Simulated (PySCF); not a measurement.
**NMR problem set**

Theory: geometry: GFN2-xTB, NMR shieldings at PBE0/pcSseg-1/GIAO, in PySCF (no relativistic terms, averaged over atoms made equivalent by symmetry, fast rotation or ring inversion, no solvent model, one computed conformer).

Shifts are taken against calculated references (same method and geometry level): ¹H (σref 31.72), ¹³C (σref 186.93) vs TMS. Splittings of carbon signals by F and P are missing where no couplings were computed. Where no couplings were computed, multiplicities follow the n + 1 count of equivalent neighbours, and m marks all less simple cases (inequivalent or close neighbours, rings, F or P nearby). Shifts are as computed. Against solution values, carbons near 30 ppm lie about +3 ppm off and those near 130 ppm about +5 ppm; carbons on Cl a further +6 ppm. Of 1309 compounds with measured shifts, 239 miss one by over three times the rms of a fit or turn the order of signals round; such compounds aren't used in these exercises. Carbons bonded to Cl come out too deshielded.

(1) C$_{5}$H$_{7}$ClN$_{2}$Si. ¹H NMR (400 MHz, computed): δ 9.01 (d, 2H), 7.26 (t, 1H), 4.78 (t, 2H), 3.56 (t, 2H). ¹³C{¹H} NMR (computed): δ 182.3 (C), 161.5 (CH), 126.0 (CH), 29.7 (CH2). Give a structure.

(2) C$_{2}$H$_{5}$F$_{3}$OSi. ¹H NMR (400 MHz, computed): δ 6.32 (m, 1H), 4.84 (m, 2H), 4.32 (m, 2H). ¹³C{¹H} NMR (computed): δ 124.0 (CH), 70.3 (CH2). Identify the compound.

(3) C$_{5}$H$_{10}$OSi. ¹H NMR (400 MHz, computed): δ 6.63 (m, 1H), 6.12 (br s, 1H), 5.58 (br s, 1H), 5.13 (s, 2H), 4.93 (m, 1H), 4.54 (m, 1H), 2.17 (s, 3H). ¹³C{¹H} NMR (computed): δ 152.6, 151.6, 134.2, 101.0, 26.5. Give a structure.

Answers

(1) SMILES N1=CC=CN=C1[SiH2]CCl. The formula gives 4 degrees of unsaturation (1 ring in the answer). 4 carbon signals for 5 carbons: some carbons are equivalent by symmetry or fast rotation. Carbon types of the structure: 1 × C, 3 × CH, 1 × CH2, leaving 2 H on heteroatoms. δC 182.3: substituted aromatic carbon next to a ring nitrogen. δC 161.5: aromatic CH next to a ring nitrogen; the adjacent pyridine-type nitrogen withdraws density from it. δC 126.0: aromatic CH; the aromatic region. δH 9.01: hydrogen on an aromatic CH next to a ring nitrogen; ring current plus the neighbouring ring nitrogen.

The shifts were computed for this structure.

(2) `F[SiH2]OCC(F)F`. The formula gives 0 degrees of unsaturation. 2 carbon signals for 2 carbons: no two carbons are equivalent. Carbon types of the structure: 1 × CH, 1 × CH2, leaving 2 H on heteroatoms. δC 124.0: sp3 CH bonded to 2 F; 2 electronegative neighbours deshield it. δC 70.3: sp3 CH2 bonded to O; deshielded by the electronegative neighbour. δH 6.32: hydrogen on an sp3 CH bonded to 2 F; its carbon carries F, which withdraws density. δH 4.32: hydrogen on an sp3 CH2 bonded to O; its carbon carries O, hence the downfield position.

This is the structure that produced the data.

(3) `C=CO[SiH2]C(=C)C`. The formula gives 2 degrees of unsaturation (no ring in the answer). 5 carbon signals for 5 carbons: no two carbons are equivalent. Carbon types of the structure: 1 × C, 1 × CH, 2 × CH2, 1 × CH3, leaving 2 H on heteroatoms. δC 152.6: alkene carbon bearing oxygen; an sp2 carbon further deshielded by the attached heteroatom. δC 151.6: fully substituted alkene carbon; as expected for a trigonal carbon in a double bond. δC 134.2: terminal =CH2 carbon; as expected for a trigonal carbon in a double bond. δC 101.0: β carbon of an enol-ether or enamine type C=C; the O or N lone pair pushes π density onto this β carbon and shields it.

The shifts were computed for this structure.

Time and hardware: 3 timed runs behind this (PBE0/pcSseg-1 NMR shielding; inputs of 12 to 17 atoms) needed 26 to 71 s of wall time each, on one thread of Arm Neoverse N1 or Arm Neoverse V1. The hosts were shared, so the times are rough.
